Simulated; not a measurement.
Consider the ligand exchange at a Ge–C bond: `Cl[SiH](Cl)C[CH2][GeH3]` + `[SiH3][SeH]` → `[SiH3][Se][GeH3]` + `CC[SiH](Cl)Cl`.

Computed with an electronic-structure code on PBE0-D4/def2-TZVP structures; ΔE is electronic, products minus reactants. CCSD(T)/CBS is the MP2 limit (def2-TZVPP, def2-QZVPP) plus CCSD(T) − MP2 in def2-TZVPP, frozen cores. Functionals use def2-TZVPP. For Ge, Se outer-core shells are correlated without core-valence functions, which leaves a few kJ/mol of doubt a bond. Scalar relativity is left out up to krypton. One conformer a species, not always the lowest.

Q: Is it downhill or uphill in electronic energy at CCSD(T)/CBS, and by how much? (Estimate.)

A: the program gave: Downhill: ΔE = -19.8 kcal/mol.

Q: What do these levels give: PBE0-D4, r2SCAN0-D4, LC-ωPBE, HF/def2-TZVPP, CCSD/def2-TZVPP, MP2/def2-QZVPP? (An estimate is asked.)

A: the program gave: PBE0-D4 -21.1, r2SCAN0-D4 -21.6, LC-ωPBE -20.3, HF/def2-TZVPP -23.5, CCSD/def2-TZVPP -19.6, MP2/def2-QZVPP -20.5 kcal/mol.

Largest T1 diagnostic among the species: 0.010.

Leaving LDA and LC-ωPBE aside and taking each functional with its dispersion term where it has one, the values, not all of them listed here, spread over 1.8 kcal/mol, from BHLYP-D4 to CAM-B3LYP-D4. LDA lies +2.3 kcal/mol from PBE without D4. From BLYP to BHLYP (50 % exact exchange), in def2-TZVPP and without D4, ΔE moves by −0.8 kcal/mol. In def2-TZVPP, CCSD(T) changes the Hartree–Fock value by +4.2 kcal/mol (the triples alone add +0.3 kcal/mol) and MP2 changes it by +3.3 kcal/mol.

Wall-clock times of runs on species here (6 to 14 atoms): BHLYP-D4/def2-TZVPP single point (4 runs), 1.3 to 15 s each on 2 to 4 threads, plus one NVIDIA H100 GPU for one of the runs; PBE0-D4/def2-TZVP vibrational analysis (3 runs), 33 to 96 s each on 2 to 4 threads, plus one NVIDIA H100 GPU for one of the runs. The processor was Intel Xeon Platinum 8581C (where recorded). Some hosts and some GPUs were shared, so the times are rough. The program was a development build.
